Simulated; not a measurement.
Reactions of AlFH3NZn, SMILES `[NH2][Zn][AlH][F]`.

Program: an electronic-structure code. Geometries: PBE0-D4/def2-TZVP. ΔE: electronic, gas phase. CCSD(T)/CBS adds triple-zeta CCSD(T) − MP2 to the extrapolated MP2 energy (def2 sets, frozen cores). This one scheme is used for every species. DFT in def2-TZVPP. Elements past krypton have def2 core potentials. For Br, Y outer-core shells are correlated without core-valence functions, which leaves a few kJ/mol of doubt a bond. Scalar relativity is left out up to krypton. One conformer a species, not always the lowest. Close contacts that the SMILES don't draw, and that count in the energies: Al···F 1.96 Å in `FC[S][AlH][F]`.

```json
{"reaction": "`[NH2][Zn][AlH][F]` + `BOC=C` → `C=C[O][AlH][F]` + `[BH2][Zn][NH2]`", "B97M-V (kJ/mol)": "59", "CCSD(T)/CBS(def2) (kJ/mol)": "58"}
{"reaction": "`[NH2][Zn][AlH][F]` + CH₄ → `[CH3][Zn][NH2]` + `[F][AlH2]`", "B97M-V (kJ/mol)": "57", "CCSD(T)/CBS(def2) (kJ/mol)": "55"}
{"reaction": "`[NH2][Zn][AlH][F]` + `C[CH2][Al]([OH])[SH]` → `C[CH2][Zn][NH2]` + `[OH][Al]([SH])[AlH][F]`", "B97M-V (kJ/mol)": "54", "CCSD(T)/CBS(def2) (kJ/mol)": "43"}
{"reaction": "`[NH2][Zn][AlH][F]` + `[NH2][Y]([NH2])[Cl]` → `[NH2][Zn][AlH][Cl]` + `[NH2][Y]([NH2])[F]`", "B97M-V (kJ/mol)": "27", "CCSD(T)/CBS(def2) (kJ/mol)": "28"}
{"reaction": "`[NH2][Zn][AlH][F]` + `BCCCl` → `[F][AlH][CH2]CCl` + `[BH2][Zn][NH2]`", "B97M-V (kJ/mol)": "60", "CCSD(T)/CBS(def2) (kJ/mol)": "58"}
{"reaction": "`[NH2][Zn][AlH][F]` + `FCS` → `FC[S][AlH][F]` + `[NH2][ZnH]`", "B97M-V (kJ/mol)": "-98", "CCSD(T)/CBS(def2) (kJ/mol)": "-95"}
{"reaction": "`[NH2][Zn][AlH][F]` + NH₃ → `[NH2][Zn][NH2]` + `[F][AlH2]`", "B97M-V (kJ/mol)": "24", "CCSD(T)/CBS(def2) (kJ/mol)": "23"}
{"reaction": "`[NH2][Zn][AlH][F]` + `CN[SiH3]` → `[F][AlH][NH][SiH3]` + `[CH3][Zn][NH2]`", "B97M-V (kJ/mol)": "-138", "CCSD(T)/CBS(def2) (kJ/mol)": "-146"}
{"reaction": "`[NH2][Zn][AlH][F]` + CH₃SH → `C[S][AlH][F]` + `[NH2][ZnH]`", "B97M-V (kJ/mol)": "-82", "CCSD(T)/CBS(def2) (kJ/mol)": "-75"}
{"reaction": "`[NH2][Zn][AlH][F]` + HBr → `[F][AlH][Br]` + `[NH2][ZnH]`", "B97M-V (kJ/mol)": "-132", "CCSD(T)/CBS(def2) (kJ/mol)": "-130"}
```

Largest T1 diagnostic: 0.016, for `[NH2][ZnH]`.

Wall times of runs on species here (2 to 12 atoms): PBE0-D4/def2-TZVPP single point (26 runs), 0.25 to 5.5 s each on 2 to 4 threads, plus one NVIDIA H100 GPU for one of the runs; PBE0-D4/def2-TZVP vibrational analysis (26 runs), 1.7 s to 3 min each on 2 to 4 threads, plus one NVIDIA H100 GPU for one of the runs. They ran on various AMD EPYC, Arm Neoverse and Intel Xeon processors (where recorded). Some hosts and some GPUs were shared with other jobs. The program was a development build.
